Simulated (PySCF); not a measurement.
PySCF job for In2(mu-F)2(F)4 (F6In2), SMILES [F][In]([F])[F].[F][In]([F])[F] (of the two monomers; the molecule is their bridged dimer), neutral, multiplicity 1, TDA-ωB97X/def2-SVPD. The structure is a stationary point at B3LYP-D3(BJ)/def2-SVP. The isomer is the one that the SMILES or the coordinates give; other isomers of the formula were not compared. The def2 effective core potentials stand for the cores of In; spin–orbit coupling is left out.

```python
import numpy as np
from pyscf import gto, scf, dft, tdscf

mol = gto.M(
    atom='''
    In   -0.00000000   -0.00000000    1.66921930
    In    0.00000000    0.00000000   -1.66921930
    F    -1.30605784   -0.00000000   -0.00000001
    F    -0.00000000    1.77377503    2.44756269
    F    -0.00000000   -1.77377503    2.44756268
    F     1.30605784    0.00000000    0.00000001
    F     0.00000000    1.77377503   -2.44756268
    F     0.00000000   -1.77377503   -2.44756269
    ''',
    basis='def2-SVPD',
    ecp={'In': 'def2-svp'},
    charge=0,
    spin=0,
    symmetry=True,
    max_memory=1600,
    verbose=4,
)
mf = dft.RKS(mol, xc='wb97x').density_fit(auxbasis='def2-universal-jkfit')
mf.grids.level = 3
mf.conv_tol = 1e-9
mf.max_cycle = 100
mf.kernel()
mf.grids = dft.Grids(mol).set(level=1).build(with_non0tab=True)  # coarser grid for the response kernel
td = tdscf.TDA(mf)
td.singlet = True
td.nstates = 6
td.conv_tol = 1e-4
td.kernel(x0=td.get_init_guess(mf, 11))
td.analyze()
tt = tdscf.TDA(mf)
tt.singlet = False
tt.nstates = 2
tt.conv_tol = 1e-4
tt.kernel(x0=tt.get_init_guess(mf, 7))
tt.analyze(verbose=3)
```

Program output:

```
PySCF version 2.14.0

[INPUT] verbose = 4
[INPUT] num. atoms = 8
[INPUT] num. electrons = 96
[INPUT] charge = 0
[INPUT] spin (= nelec alpha-beta = 2S) = 0
[INPUT] symmetry True subgroup None
[INPUT] Mole.unit = angstrom
[INPUT] Symbol           X                Y                Z      unit          X                Y                Z       unit  Magmom
[INPUT]  1 In     0.000000000000   0.000000000000   1.669219300000 AA    0.000000000000   0.000000000000   3.154367318838 Bohr   0.0
[INPUT]  2 In     0.000000000000   0.000000000000  -1.669219300000 AA    0.000000000000   0.000000000000  -3.154367318838 Bohr   0.0
[INPUT]  3 F     -1.306057840000   0.000000000000  -0.000000010000 AA   -2.468091620441   0.000000000000  -0.000000018897 Bohr   0.0
[INPUT]  4 F      0.000000000000   1.773775030000   2.447562690000 AA    0.000000000000   3.351949013292   4.625223156804 Bohr   0.0
[INPUT]  5 F      0.000000000000  -1.773775030000   2.447562680000 AA    0.000000000000  -3.351949013292   4.625223137906 Bohr   0.0
[INPUT]  6 F      1.306057840000   0.000000000000   0.000000010000 AA    2.468091620441   0.000000000000   0.000000018897 Bohr   0.0
[INPUT]  7 F      0.000000000000   1.773775030000  -2.447562680000 AA    0.000000000000   3.351949013292  -4.625223137906 Bohr   0.0
[INPUT]  8 F      0.000000000000  -1.773775030000  -2.447562690000 AA    0.000000000000  -3.351949013292  -4.625223156804 Bohr   0.0

nuclear repulsion = 730.840993340656
point group symmetry = D2h
symmetry origin: [ 0.00000000e+00  0.00000000e+00 -4.67462326e-17]
symmetry axis x: [ 1.00000000e+00  1.98494727e-18 -5.13283468e-10]
symmetry axis y: [ 0.00000000e+00 -1.00000000e+00  8.50389315e-10]
symmetry axis z: [-5.13283468e-10 -8.50389315e-10 -1.00000000e+00]
num. orbitals of irrep Ag = 42
num. orbitals of irrep B1g = 15
num. orbitals of irrep B2g = 19
num. orbitals of irrep B3g = 25
num. orbitals of irrep Au = 12
num. orbitals of irrep B1u = 36
num. orbitals of irrep B2u = 28
num. orbitals of irrep B3u = 25
number of shells = 78
number of NR pGTOs = 332
number of NR cGTOs = 202
basis = def2-SVPD
ecp = {'In': 'def2-svp'}


[settings echo left out]
init E= -934.964066889863
HOMO (B3g) = -1.08026095938508  LUMO (Ag) = -0.922530125857715  gap/eV = 4.29207
cycle= 1 E= -978.195092403372  delta_E= -43.2  |g|= 2.17  |ddm|= 19.6
HOMO (B3u) = -0.376839961887736  LUMO (Ag) = 0.0174485527887782  gap/eV = 10.72914
cycle= 2 E= -978.880975977545  delta_E= -0.686  |g|= 1.16  |ddm|= 9.03
HOMO (B3g) = -0.492071871945274  LUMO (Ag) = -0.0609606467177066  gap/eV = 11.73113
cycle= 3 E= -979.058137587399  delta_E= -0.177  |g|= 0.233  |ddm|= 1.82
HOMO (B1u) = -0.52097530893742  LUMO (Ag) = -0.0672832046304173  gap/eV = 12.34559
cycle= 4 E= -979.06656923579  delta_E= -0.00843  |g|= 0.0902  |ddm|= 0.221
HOMO (B3g) = -0.517149710280655  LUMO (Ag) = -0.0684565335442819  gap/eV = 12.20956
cycle= 5 E= -979.068453052294  delta_E= -0.00188  |g|= 0.0103  |ddm|= 0.124
HOMO (B3g) = -0.518604484796597  LUMO (Ag) = -0.0694360952949893  gap/eV = 12.22249
cycle= 6 E= -979.068530626404  delta_E= -7.76e-05  |g|= 0.0048  |ddm|= 0.0436
HOMO (B3g) = -0.518277007415712  LUMO (Ag) = -0.0694164332551672  gap/eV = 12.21412
cycle= 7 E= -979.068535745483  delta_E= -5.12e-06  |g|= 0.00151  |ddm|= 0.00609
HOMO (B3g) = -0.518223794932275  LUMO (Ag) = -0.0694620532277312  gap/eV = 12.21143
cycle= 8 E= -979.068536762587  delta_E= -1.02e-06  |g|= 0.000219  |ddm|= 0.00419
HOMO (B3g) = -0.518206433509771  LUMO (Ag) = -0.0694597550838942  gap/eV = 12.21102
cycle= 9 E= -979.068536812933  delta_E= -5.03e-08  |g|= 5.54e-05  |ddm|= 0.000995
HOMO (B3g) = -0.51821004298554  LUMO (Ag) = -0.0694677089432645  gap/eV = 12.21090
cycle= 10 E= -979.068536815901  delta_E= -2.97e-09  |g|= 1.63e-05  |ddm|= 0.000253
HOMO (B3g) = -0.51821004035612  LUMO (Ag) = -0.0694677533525514  gap/eV = 12.21090
cycle= 11 E= -979.068536816219  delta_E= -3.18e-10  |g|= 4.5e-06  |ddm|= 9.01e-05
HOMO (B3g) = -0.518209912472706  LUMO (Ag) = -0.0694679791225781  gap/eV = 12.21089
Extra cycle  E= -979.068536816234  delta_E= -1.52e-11  |g|= 2.08e-06  |ddm|= 1.43e-05
converged SCF energy = -979.068536816234
tot grids = 47976


******** <class 'pyscf.tdscf.rks.TDA'> for <class 'pyscf.df.df_jk.DFSymAdaptedRKS'> ********
nstates = 6 singlet
deg_eia_thresh = 1.000e-03
wfnsym = None
conv_tol = 0.0001
eigh lindep = 1e-12
eigh level_shift = 0
eigh max_cycle = 100


Excitation energies (eV)
[6.62193902 6.62272499 6.65414038 6.66808229 6.7250142  6.7822573 ]

** Singlet excitation energies and oscillator strengths **
Excited State   1:  B1g      6.62194 eV    187.23 nm  f=0.0000
      44 -> 50       -0.40029
      45 -> 49       -0.56570
Excited State   2:   Au      6.62272 eV    187.21 nm  f=0.0000
      44 -> 49       -0.56478
      45 -> 50       -0.40120
Excited State   3:  B3g      6.65414 eV    186.33 nm  f=0.0000
      39 -> 49        0.13433
      40 -> 50        0.11175
      47 -> 50       -0.37474
      48 -> 49        0.55395
Excited State   4:  B2u      6.66808 eV    185.94 nm  f=0.0267
      39 -> 50        0.10606
      40 -> 49        0.17243
      47 -> 49       -0.54260
      48 -> 50        0.37819
Excited State   5:  B1u      6.72501 eV    184.36 nm  f=0.1414
      43 -> 50       -0.39189
      46 -> 49       -0.56077
Excited State   6:   Ag      6.78226 eV    182.81 nm  f=0.0000
      38 -> 50        0.11010
      43 -> 49       -0.56082
      46 -> 50       -0.38438

** Transition electric dipole moments (AU) **
state          X           Y           Z        Dip. S.      Osc.
  1         0.0000      0.0000      0.0000      0.0000      0.0000
  2        -0.0000      0.0000      0.0000      0.0000      0.0000
  3         0.0000      0.0000     -0.0000      0.0000      0.0000
  4         0.0000      0.4045      0.0000      0.1636      0.0267
  5         0.0000     -0.0000      0.9264      0.8582      0.1414
  6        -0.0000      0.0000     -0.0000      0.0000      0.0000

WARN: ECP detected. Skipping calculation of transition velocity and magnetic dipole moments, which have not yet been implemented.



******** <class 'pyscf.tdscf.rks.TDA'> for <class 'pyscf.df.df_jk.DFSymAdaptedRKS'> ********
nstates = 2 triplet
deg_eia_thresh = 1.000e-03
wfnsym = None
conv_tol = 0.0001
eigh lindep = 1e-12
eigh level_shift = 0
eigh max_cycle = 100


Excitation energies (eV)
[6.13037032 6.13227804]

** Triplet excitation energies and oscillator strengths **
Excited State   1:  B3g      6.13037 eV    202.25 nm  f=0.0000
Excited State   2:  B2u      6.13228 eV    202.18 nm  f=0.0000
```

Self-consistency was reached.

Cost: about 6 core-minutes (a rough figure).
